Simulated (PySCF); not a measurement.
Isomers of C7H13PS.

All values: PBE0/pcSseg-1 (PySCF) at GFN2-xTB geometries, gas phase, one conformer each.

Question: Rank by the highest IAO charge on any atom, highest value first.
A. `[CH2:1]=[CH:2][C@@H:3]1[C@H:4]([CH2:5][CH3:6])[CH2:7][P@@H:8]1=[S:9]` with C1–C2–C3–C4 -127°, C3–C4–C5–C6 177°, C2–C3–C4–C5 33°, C3–C4–C7–P8 -21°, C4–C7–P8–S9 142°, C2–C3–P8–C7 99°
B. `[CH3:1][S:2][CH2:3][P:4]1[CH:5]=[C:6]([CH3:7])[CH2:8][CH2:9]1` with C1–S2–C3–P4 -63°, S2–C3–P4–C5 -160°, C3–P4–C5–C6 90°, C5–C6–C8–C9 14°, C6–C8–C9–P4 -18°, C3–P4–C9–C8 -81°
C. `[CH3:1][CH2:2][CH2:3][P@@:4]1(=[S:5])[CH:6]=[C:7]1[CH2:8][CH3:9]` with C1–C2–C3–P4 60°, C2–C3–P4–S5 51°, C6–C7–C8–C9 3°
D. `[CH2:1]=[CH:2][P:3](=[S:4])([CH:5]=[CH2:6])[CH2:7][CH2:8][CH3:9]` with C1–C2–P3–S4 0°, C2–P3–C5–C6 127°, C2–P3–C7–C8 177°, P3–C7–C8–C9 177°
E. `[CH3:1][C:2]#[C:3][P:4](=[S:5])([CH2:6][CH3:7])[CH2:8][CH3:9]` with C3–P4–C6–C7 51°, C3–P4–C8–C9 72°
F. `C1(C)[P@](=S)(C(C)(C)C)C=1`

Answer: E (+1.118 e), D (+1.085 e), C (+1.001 e), F (+0.974 e), A (+0.909 e), B (+0.472 e).

Question: Rank by LUMO energy, highest first.
A. `[CH2:1]=[CH:2][P:3](=[S:4])([CH:5]=[CH2:6])[CH2:7][CH2:8][CH3:9]` with C1–C2–P3–S4 0°, C2–P3–C5–C6 127°, C2–P3–C7–C8 177°, P3–C7–C8–C9 177°
B. `[CH3:1][CH2:2][C:3]1=[CH:4][P@:5]([CH3:6])(=[S:7])[CH2:8][CH2:9]1` with C1–C2–C3–C4 98°, C3–C4–P5–C6 -98°, C4–P5–C8–C9 -18°, P5–C8–C9–C3 22°, C2–C3–C9–C8 163°
C. `[CH3:1][C:2]#[C:3][P:4](=[S:5])([CH2:6][CH3:7])[CH2:8][CH3:9]` with C3–P4–C6–C7 51°, C3–P4–C8–C9 72°
D. `[CH:1]#[C:2][P@@:3]([CH3:4])(=[S:5])[C@@H:6]([CH3:7])[CH2:8][CH3:9]` with C2–P3–C6–C7 170°, P3–C6–C8–C9 167°
E. `S=P12CCC(CC1)CC2`
F. `[CH2:1]=[CH:2][CH2:3][P:4]1[CH2:5][CH2:6][S:7][CH2:8][CH2:9]1` with C1–C2–C3–P4 -112°, C2–C3–P4–C5 73°, C3–P4–C5–C6 163°, P4–C5–C6–S7 -72°, C5–C6–S7–C8 62°, C6–S7–C8–C9 -63°

Answer: E (0.53 eV), F (0.15 eV), C (-0.09 eV), D (-0.33 eV), B (-0.50 eV), A (-0.96 eV).

Question: Rank by HOMO energy, lowest first.
A. `[CH:1]#[C:2][CH2:3][P@:4]([CH3:5])(=[S:6])[CH:7]([CH3:8])[CH3:9]` with C2–C3–P4–C5 -59°, C3–P4–C7–C8 -175°
B. `[CH3:1][C:2]#[C:3][P:4](=[S:5])([CH2:6][CH3:7])[CH2:8][CH3:9]` with C3–P4–C6–C7 51°, C3–P4–C8–C9 72°
C. `[CH2:1]=[CH:2][C@@H:3]1[C@H:4]([CH2:5][CH3:6])[CH2:7][P@@H:8]1=[S:9]` with C1–C2–C3–C4 -127°, C3–C4–C5–C6 177°, C2–C3–C4–C5 33°, C3–C4–C7–P8 -21°, C4–C7–P8–S9 142°, C2–C3–P8–C7 99°
D. `[CH3:1][S:2][CH2:3][P:4]1[CH:5]=[C:6]([CH3:7])[CH2:8][CH2:9]1` with C1–S2–C3–P4 -63°, S2–C3–P4–C5 -160°, C3–P4–C5–C6 90°, C5–C6–C8–C9 14°, C6–C8–C9–P4 -18°, C3–P4–C9–C8 -81°

Answer: C (-6.60 eV), A (-6.46 eV), B (-6.26 eV), D (-6.01 eV).

All values together:

| SMILES | μ (D) | HOMO (eV) | LUMO (eV) | lowest IAO charge (e) | highest IAO charge (e) | lowest Hirshfeld charge (e) | highest Hirshfeld charge (e) |
| --- | --- | --- | --- | --- | --- | --- | --- |
| C=C[C@@H]1[C@H](CC)C[P@@H]1=S | 4.70 | -6.60 | -0.14 | -0.559 (S) | +0.909 (P) | -0.311 (S) | +0.304 (P) |
| C#CC[P@](C)(=S)C(C)C | 4.19 | -6.46 | 0.26 | -0.650 (C) | +1.080 (P) | -0.319 (S) | +0.363 (P) |
| S=P12CCC(CC1)CC2 | 5.44 | -6.23 | 0.53 | -0.625 (S) | +1.084 (P) | -0.354 (S) | +0.338 (P) |
| C#C[P@@](C)(=S)[C@@H](C)CC | 4.28 | -6.48 | -0.33 | -0.647 (C) | +1.112 (P) | -0.304 (S) | +0.365 (P) |
| C=C[C@@H]1CC[C@H](C)[P@H]1=S | 4.76 | -6.40 | -0.51 | -0.597 (S) | +0.917 (P) | -0.336 (S) | +0.314 (P) |
| C=CCP1CCSCC1 | 1.18 | -6.36 | 0.15 | -0.441 (C) | +0.471 (P) | -0.124 (C) | +0.147 (P) |
| CSCP1C=C(C)CC1 | 1.63 | -6.01 | -0.13 | -0.528 (C) | +0.472 (P) | -0.127 (C) | +0.140 (P) |
| CC1=C[P@@]1(=S)C(C)(C)C | 4.88 | -6.20 | -0.54 | -0.590 (S) | +0.974 (P) | -0.316 (S) | +0.293 (P) |
| CC#CP(=S)(CC)CC | 5.11 | -6.26 | -0.09 | -0.612 (S) | +1.118 (P) | -0.326 (S) | +0.358 (P) |
| CCC1=C[P@](C)(=S)CC1 | 5.67 | -6.19 | -0.50 | -0.654 (C) | +1.093 (P) | -0.357 (S) | +0.340 (P) |
| CCC[P@@]1(=S)C=C1CC | 4.82 | -6.25 | -0.49 | -0.589 (S) | +1.001 (P) | -0.318 (S) | +0.294 (P) |
| C=CP(=S)(C=C)CCC | 4.02 | -6.51 | -0.96 | -0.616 (S) | +1.085 (P) | -0.287 (S) | +0.345 (P) |

Conformers: `[CH2:1]=[CH:2][C@@H:3]1[C@H:4]([CH2:5][CH3:6])[CH2:7][P@@H:8]1=[S:9]` with C1–C2–C3–C4 -127°, C3–C4–C5–C6 177°, C2–C3–C4–C5 33°, C3–C4–C7–P8 -21°, C4–C7–P8–S9 142°, C2–C3–P8–C7 99°; `[CH:1]#[C:2][CH2:3][P@:4]([CH3:5])(=[S:6])[CH:7]([CH3:8])[CH3:9]` with C2–C3–P4–C5 -59°, C3–P4–C7–C8 -175°; `[CH:1]#[C:2][P@@:3]([CH3:4])(=[S:5])[C@@H:6]([CH3:7])[CH2:8][CH3:9]` with C2–P3–C6–C7 170°, P3–C6–C8–C9 167°; `[CH2:1]=[CH:2][C@@H:3]1[CH2:4][CH2:5][C@H:6]([CH3:7])[P@H:8]1=[S:9]` with C1–C2–C3–C4 169°, C2–C3–C4–C5 -85°, C3–C4–C5–C6 -53°, C4–C5–C6–C7 165°, C5–C6–P8–S9 -145°; `[CH2:1]=[CH:2][CH2:3][P:4]1[CH2:5][CH2:6][S:7][CH2:8][CH2:9]1` with C1–C2–C3–P4 -112°, C2–C3–P4–C5 73°, C3–P4–C5–C6 163°, P4–C5–C6–S7 -72°, C5–C6–S7–C8 62°, C6–S7–C8–C9 -63°; `[CH3:1][S:2][CH2:3][P:4]1[CH:5]=[C:6]([CH3:7])[CH2:8][CH2:9]1` with C1–S2–C3–P4 -63°, S2–C3–P4–C5 -160°, C3–P4–C5–C6 90°, C5–C6–C8–C9 14°, C6–C8–C9–P4 -18°, C3–P4–C9–C8 -81°; `[CH3:1][C:2]#[C:3][P:4](=[S:5])([CH2:6][CH3:7])[CH2:8][CH3:9]` with C3–P4–C6–C7 51°, C3–P4–C8–C9 72°; `[CH3:1][CH2:2][C:3]1=[CH:4][P@:5]([CH3:6])(=[S:7])[CH2:8][CH2:9]1` with C1–C2–C3–C4 98°, C3–C4–P5–C6 -98°, C4–P5–C8–C9 -18°, P5–C8–C9–C3 22°, C2–C3–C9–C8 163°; `[CH3:1][CH2:2][CH2:3][P@@:4]1(=[S:5])[CH:6]=[C:7]1[CH2:8][CH3:9]` with C1–C2–C3–P4 60°, C2–C3–P4–S5 51°, C6–C7–C8–C9 3°; `[CH2:1]=[CH:2][P:3](=[S:4])([CH:5]=[CH2:6])[CH2:7][CH2:8][CH3:9]` with C1–C2–P3–S4 0°, C2–P3–C5–C6 127°, C2–P3–C7–C8 177°, P3–C7–C8–C9 177°.

Cost: 12 timed runs behind this (PBE0/pcSseg-1 NMR shielding; inputs of 22 atoms) took 48 s to 2.4 min of wall time each (median 90 s), on one thread of Arm Neoverse V1 or Intel Xeon Platinum 8488C (where recorded). Some hosts were shared with other jobs.
